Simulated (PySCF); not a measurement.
Species: C₄F₂NO₂Se (charge -1).
Atom-mapped SMILES: `[O:1]=[C:2]([O-:3])[c:4]1[n:5][se:6][c:7]([F:8])[c:9]1[F:10]`

Geometry (GFN2-xTB, Å), atoms numbered from 1 in this order:
```xyz
10
C4F2NO2Se angstrom
O     -2.7958    0.9380   -0.0394
C     -2.0507   -0.0185   -0.1020
O     -2.2176   -1.2189   -0.2333
C     -0.4428    0.3624    0.0141
N     -0.0766    1.5775    0.1574
Se     1.7628    1.7670    0.2643
C      1.8336   -0.0780    0.0768
F      2.9922   -0.7579    0.0618
C      0.5872   -0.6244   -0.0388
F      0.4165   -1.9426   -0.1833
```

The closed-shell SCF was solved with PySCF and density fitting under several settings on one GFN2-xTB geometry (grid level 2 and gas phase unless stated).

```
                    settings  basis functions  SCF cycles      E (Eh)  HOMO (eV)  LUMO (eV)
               PBE0/pcSseg-1              194          15  -2957.7084      -2.11       2.50
              PBE0/def2-SVPD              233          15  -2957.3491      -2.42       2.02
          B3LYP/ANO-RCC-VDZP              153          15  -2940.5342      -1.95       2.07
OLYP/pcSseg-1, IEF-PCM water              194          16  -2959.2196      -4.82      -1.52
```

Question: Estimate the rows for these settings: (1) PBE0/def2-SVP, fitting basis def2-universal-jkfit; (2) PBE0/6-31G*, start guess vsap.

Answer: 
```
                                         settings  basis functions  SCF cycles      E (Eh)  HOMO (eV)  LUMO (eV)
PBE0/def2-SVP, fitting basis def2-universal-jkfit              158          14  -2957.2910      -1.73       2.77
                    PBE0/6-31G*, start guess vsap              158          19  -2957.6940      -1.64       2.74
```

Question: Over all rows, what range does the HOMO–LUMO gap span?

Answer: From 3.30 eV (OLYP/pcSseg-1, IEF-PCM water) to 4.61 eV (PBE0/pcSseg-1). The functional of the narrowest has no exact exchange, that of the widest 25 % exact exchange.

Question: Compare two rows with the functional PBE0: PBE0/6-31G*, start guess vsap and PBE0/pcSseg-1. Which energy is lower, and by how much?

Answer: PBE0/pcSseg-1 (194 functions) lies 0.0144 Eh or 9.0 kcal/mol below PBE0/6-31G*, start guess vsap (158 functions).

Cycle counts include a coarse-grid stage where the run had one. All basis functions are spherical, in the Pople sets too. ANO-RCC sets were contracted for a scalar-relativistic Hamiltonian, but ran non-relativistically here. Geometry: GFN2-xTB; no vibrations or thermal averaging.

Timing: 6 timed runs behind this (inputs of 10 atoms) took 21 to 58 s of wall time each (median 42 s), on one thread of Arm Neoverse V1 or Intel Xeon at 2.6 GHz. Among them: OLYP/pcSseg-1 indirect spin-spin coupling, 21 s; PBE0/def2-SVP NMR shielding, 24 s; PBE0/6-31G* indirect spin-spin coupling, 35 s; PBE0/pcSseg-1 NMR shielding, 48 s; TDDFT PBE0/def2-SVPD, 54 s. The times give a sense of scale, and aren't a controlled comparison. The hosts were shared with other jobs, which can slow a run.
